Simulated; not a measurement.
Reactions of CH5ClO2Si2, SMILES `O=C[SiH](Cl)O[SiH3]`.

Computed with an electronic-structure code on PBE0-D4/def2-TZVP structures; ΔE is electronic, products minus reactants. CCSD(T)/CBS is the MP2 limit (def2-TZVPP, def2-QZVPP) plus CCSD(T) − MP2 in def2-TZVPP, frozen cores. This one scheme is used for every species, atoms too. Functionals use def2-TZVPP. B3LYP here is the variant with VWN-RPA as its local correlation; programs differ in this. No spin–orbit coupling; open shells (•) take unrestricted orbitals. Spin–orbit coupling would lower the free atoms: a little for C, Cl, O, Si. Bonds to Ge are less sure, by a few kJ/mol each and by 10 to 20 or more in all where they break to atoms, as the def2 sets lack core-valence functions. Scalar relativity is left out up to krypton. Each species was taken in one conformer, which may not be the lowest. Close contacts that the SMILES don't draw, and that count in the energies: H···Al 2.00 Å in `C[SiH]([AlH2])N[SiH3]`.

```json
{"reaction": "`O=C[SiH](Cl)O[SiH3]` + `N=C(F)F` → `FC(F)=N[SiH3]` + `O=C[SiH](O)Cl`", "CCSD(T)/CBS(def2) (kcal/mol)": "?"}
{"reaction": "`O=C[SiH](Cl)O[SiH3]` + `FC#CS` → `[SiH3]O[SiH](S)Cl` + `O=CC#CF`", "CCSD(T)/CBS(def2) (kcal/mol)": "?"}
{"reaction": "`O=C[SiH](Cl)O[SiH3]` + `B[O][GeH3]` → `B[SiH](Cl)O[SiH3]` + `O=C[O][GeH3]`", "CCSD(T)/CBS(def2) (kcal/mol)": "25.9"}
{"reaction": "`O=C[SiH](Cl)O[SiH3]` → `O=C[SiH](O)Cl` + `[SiH2]`", "CCSD(T)/CBS(def2) (kcal/mol)": "81.1"}
{"reaction": "`O=C[SiH](Cl)O[SiH3]` + H₂S → `[SiH3]O[SiH](S)Cl` + `C=O`", "CCSD(T)/CBS(def2) (kcal/mol)": "-18.2"}
{"reaction": "`O=C[SiH](Cl)O[SiH3]` + `CB(F)O[SiH3]` → `[SiH3]O[SiH](Cl)O[SiH3]` + `CB(F)C=O`", "CCSD(T)/CBS(def2) (kcal/mol)": "?"}
{"reaction": "`O=C[SiH](Cl)O[SiH3]` + `C[SiH](N)[AlH2]` → `C[SiH]([AlH2])N[SiH3]` + `O=C[SiH](O)Cl`", "CCSD(T)/CBS(def2) (kcal/mol)": "6.9"}
{"reaction": "`O=C[SiH](Cl)O[SiH3]` → C• + Cl• + 5 H• + 2 O• + 2 Si•", "CCSD(T)/CBS(def2) (kcal/mol)": "976.0"}
{"reaction": "`O=C[SiH](Cl)O[SiH3]` + SiH₄ → `O=C[SiH]([SiH3])Cl` + silanol", "CCSD(T)/CBS(def2) (kcal/mol)": "30.0"}
{"reaction": "`O=C[SiH](Cl)O[SiH3]` + H₂ → `O=C[SiH2]Cl` + silanol", "CCSD(T)/CBS(def2) (kcal/mol)": "26.2"}
```

Problem. Fill in the missing values. (Estimate.)

Solution. Computed: `O=C[SiH](Cl)O[SiH3]` + `N=C(F)F` → `FC(F)=N[SiH3]` + `O=C[SiH](O)Cl`: +13.0 kcal/mol; `O=C[SiH](Cl)O[SiH3]` + `FC#CS` → `[SiH3]O[SiH](S)Cl` + `O=CC#CF`: -28.0 kcal/mol; `O=C[SiH](Cl)O[SiH3]` + `CB(F)O[SiH3]` → `[SiH3]O[SiH](Cl)O[SiH3]` + `CB(F)C=O`: +2.4 kcal/mol.

Largest T1 diagnostic: 0.015, for `O=CC#CF`.

Wall times of runs on species here (2 to 15 atoms): PBE0-D4/def2-TZVPP single point (23 runs), 0.05 to 5.5 s each on 2 to 4 threads, plus one NVIDIA H100 GPU for 2 of the runs; MP2/def2-QZVPP single point (18 runs), 3.6 to 32 s each on 2 to 4 threads, plus one NVIDIA H100 GPU for 2 of the runs; PBE0-D4/def2-TZVP relaxation (23 runs), 0.15 s to 4.2 min each on 2 to 4 threads, plus one NVIDIA H100 GPU for 2 of the runs; PBE0-D4/def2-TZVP vibrational analysis (18 runs), 0.15 s to 3.4 min each on 2 to 4 threads. They ran on various AMD EPYC, Arm Neoverse and Intel Xeon processors (where recorded). Some hosts and some GPUs were shared, so the times are rough. The program was a development build.
